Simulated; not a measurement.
U LXVIII, 25 electrons, occupied as [Ar] 3d7 (the NIST ground configuration). Calculated with a radial shooting solver on a logarithmic mesh with Libxc functionals: scalar-relativistic Kohn-Sham, PBEsol, spin-polarised, spherical densities, finite nucleus; open shells are filled with parallel spins first (spin-orbit coupling, left out, can overturn this in heavy ions); Fermi nuclear charge, rms radius 5.8571 fm.

Normalised radial functions P(r) = r R(r), r in bohr:

```
   r/bohr * 3s up, o 3p up, + 3d up (the largest magnitude, 3.01, reaches the edge; | marks zero, & curves that meet)
0.0006069                             &   *
0.0007532                             &   *
0.0009349                             &    *
  0.00116                             &     *
  0.00144                             &      *
 0.001787                             &      *
 0.002218                             +o      *
 0.002753                             +o       *
 0.003417                             +o        *
 0.004207                             + o       *
 0.005221                             +  o      *
 0.006479                             +   o     *
 0.008042                             +    o   *
 0.009981                             +     o*
  0.01239                             |+  *   o
  0.01537                             *+         o
  0.01908                         *   | +          o
  0.02368                    *        |  +           o
  0.02916               *             |    +          o
  0.03618             *               |       +      o
  0.04491              *              |          +o
  0.05574                    *        |     o        +
  0.06917                          o  |*                  +
  0.08585               o             |            *          +
   0.1066       o                     |                      *  +
   0.1322   o                         |                        + *
   0.1641     o                       |                   +   *
   0.2021            o                |             +  *
   0.2508                   o         |       +*
   0.3113                         o   |  &
   0.3863                            o|&
   0.4794                             &
```

3s up: eigenvalue -9772.5 eV, 2 radial nodes at r = 0.0157, 0.0678 bohr, <r> = 0.143 bohr, 90 % of the charge inside 0.210 bohr. 3p up: eigenvalue -8741.1 eV, 1 radial node at r = 0.0640 bohr, <r> = 0.146 bohr, 90 % of the charge inside 0.217 bohr. 3d up: eigenvalue -7927.6 eV, 0 radial nodes, <r> = 0.131 bohr, 90 % of the charge inside 0.201 bohr.

Cost: the run behind this needed 0.14 s on one thread (processor not recorded).
